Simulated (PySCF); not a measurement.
## Highest orbital energy against ionisation energy along the noble gases

Calculated with PySCF 2.14, no spin-orbit coupling. Each cell gives −ε(HOMO) / ΔSCF in eV; NIST values include spin-orbit coupling, (s) semi-empirical, (t) theoretical.

| species | UHF | LDA | PBE | PBE0 | r2SCAN | NIST (lowest levels) |
| --- | --- | --- | --- | --- | --- | --- |
| Ne²⁺ (def2-QZVPPD, non-relativistic) | 64.144 / 61.845 | 52.157 / 63.641 | 52.562 / 63.892 | 55.765 / 63.744 | 53.416 / 63.621 | 63.423 |
| Ar²⁺ (def2-QZVPPD, non-relativistic) | 40.443 / 39.393 | 34.114 / 40.848 | 34.163 / 40.720 | 36.019 / 40.720 | 34.595 / 40.686 | 40.735 ± 0.012 (s) |
| Kr²⁺ (def2-QZVPPD, non-relativistic) | 35.109 / 34.285 | 29.974 / 35.792 | 29.854 / 35.484 | 31.452 / 35.500 | 30.292 / 35.575 | 35.838 ± 0.02 |
| Xe²⁺ (def2-QZVPPD with the def2 core potential (28 electrons), ECP) | 30.065 / 29.377 | 25.904 / 30.826 | 25.729 / 30.484 | 27.085 / 30.507 | 26.084 / 30.530 | 31.05 ± 0.04 (s) |
| Rn²⁺ (def2-QZVPPD with the def2 core potential (60 electrons), ECP) | 28.167 / 27.532 | 24.408 / 29.042 | 24.186 / 28.673 | 25.449 / 28.680 | 24.469 / 28.608 | 29.4 ± 1 (s) |

Question: How far is −ε(HOMO) from ΔSCF on average for each method, and why?

Answer: UHF 1.10 eV; LDA -6.72 eV; PBE -6.55 eV; PBE0 -4.68 eV; r2SCAN -6.03 eV. Hartree-Fock orbital energies lack relaxation and so exceed the ΔSCF value; semilocal functionals have convex E(N) from self-interaction, so their HOMO lies far too high; exact exchange moves hybrids part of the way back.
